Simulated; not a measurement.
Fl83+, configuration [Ar] 3d10 4s2 4p1 (not the ground configuration).

All-electron calculation, scalar-relativistic Kohn-Sham, PBE, spin-unpolarised, spherical densities, finite nucleus; Fermi nuclear charge, rms radius 6.1 fm (estimated from 0.836 A^(1/3) + 0.57 fm). Program: a radial shooting solver on a logarithmic mesh with Libxc functionals.

Energy parts (hartree):
| part | energy |
|---|---|
| total | -42016.6921 |
| kinetic | 58790.3481 |
| electron-nucleus | -105700.3854 |
| Hartree | 5345.2411 |
| exchange-correlation | -451.8959 |

Orbitals (lengths in bohr, moments of r in powers of bohr; <r^-3> diverges for s and p1/2; r(max) is where P^2 peaks):
| orbital | occ. | eigenvalue (hartree) | r(max) | <1/r> | <r^-3> |
|---|---|---|---|---|---|
| 1s | 2 | -7648.626 | 0.005008 | 196.3 | - |
| 2s | 2 | -1751.557 | 0.03304 | 46.42 | - |
| 2p | 6 | -1357.032 | 0.03102 | 32.24 | 127500 |
| 3s | 2 | -626.9512 | 0.09535 | 16.72 | - |
| 3p | 6 | -519.9504 | 0.1040 | 12.92 | 35430 |
| 3d | 10 | -460.3610 | 0.08591 | 11.58 | 3049 |
| 4s | 2 | -308.9290 | 0.2021 | 8.025 | - |
| 4p | 1 | -269.0930 | 0.2223 | 6.635 | 13300 |

The highest occupied level is 4p at -7322.4 eV. The electron density at the nucleus is 4.889e+07 e/bohr^3 (large components only).

The calculation behind this took 0.12 s of wall time on one thread (processor not recorded).
